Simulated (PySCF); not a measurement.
Cu(btaH)F (SMILES [F][Cu]<-[n]1n[nH]c2ccccc21)

Geometry:
```csv
atom,x (Å),y (Å),z (Å)
Cu1,0.339,-1.141,-3.127
N2,0.324,-1.212,-1.312
N3,0.633,-2.255,-0.617
N4,0.561,-1.952,0.679
C5,0.188,-0.657,0.853
C6,-0.030,0.153,1.962
C7,-0.409,1.452,1.708
C8,-0.569,1.940,0.404
C9,-0.354,1.146,-0.701
C10,0.031,-0.171,-0.464
H11,0.771,-2.654,1.369
H12,0.093,-0.222,2.966
H13,-0.588,2.120,2.537
H14,-0.867,2.968,0.268
H15,-0.473,1.509,-1.709
F16,0.350,-1.026,-4.817
```

Theory: PySCF, GIAO B97-2/def2-SVP (def2-TZVP on Cu) magnetisability, rotational g tensor and spin-rotation constants, non-relativistic, gas phase. Geometry: GFN2-xTB.

**Question.** Give the nuclear spin-rotation constants along the inertial axes (H = +C I·J) beside the isotropic shieldings.

**Answer.** Rotational constants 2.1274, 0.5211, 0.4186 GHz. A star marks the isotopologue with that one atom substituted, in its own axes.
| atom | isotope | Caa (kHz) | Cbb (kHz) | Ccc (kHz) | mean (kHz) | σ (ppm) |
| --- | --- | --- | --- | --- | --- | --- |
| Cu1 | 63Cu | 2.439 | 2.167 | 1.733 | 2.113 | 454.1 |
| N2 | 14N | 0.414 | 0.105 | 0.021 | 0.180 | -14.2 |
| N3 | 14N | 0.581 | 0.121 | 0.030 | 0.244 | -113.6 |
| N4 | 14N | 0.217 | 0.088 | 0.030 | 0.112 | 63.3 |
| H11 | 1H | -0.173 | 0.049 | -0.043 | -0.056 | 21.3 |
| H12 | 1H | 0.038 | -0.013 | -0.042 | -0.005 | 24.4 |
| H13 | 1H | 0.180 | -0.044 | -0.041 | 0.032 | 24.2 |
| H14 | 1H | -0.222 | 0.054 | -0.041 | -0.070 | 24.3 |
| H15 | 1H | 0.021 | 0.001 | -0.040 | -0.006 | 23.4 |
| F16 | 19F | 0.294 | -0.081 | -0.012 | 0.067 | 476.6 |
| C5 | 13C* | 0.776 | 0.215 | 0.047 | 0.346 | 65.2 |
| C6 | 13C* | 0.804 | 0.166 | 0.034 | 0.335 | 90.1 |
| C7 | 13C* | 0.938 | 0.178 | 0.036 | 0.384 | 69.7 |
| C8 | 13C* | 0.699 | 0.229 | 0.035 | 0.321 | 73.2 |
| C9 | 13C* | 0.749 | 0.205 | 0.037 | 0.330 | 77.9 |
| C10 | 13C* | 0.863 | 0.203 | 0.061 | 0.376 | 54.6 |

For the geometry as given, no vibrational averaging.

The PySCF run behind this (16 atoms in its input) took 43 s of wall time on one thread of Intel Xeon 6975P-C, with a peak memory of 1.3 GiB. The host was shared with other jobs.
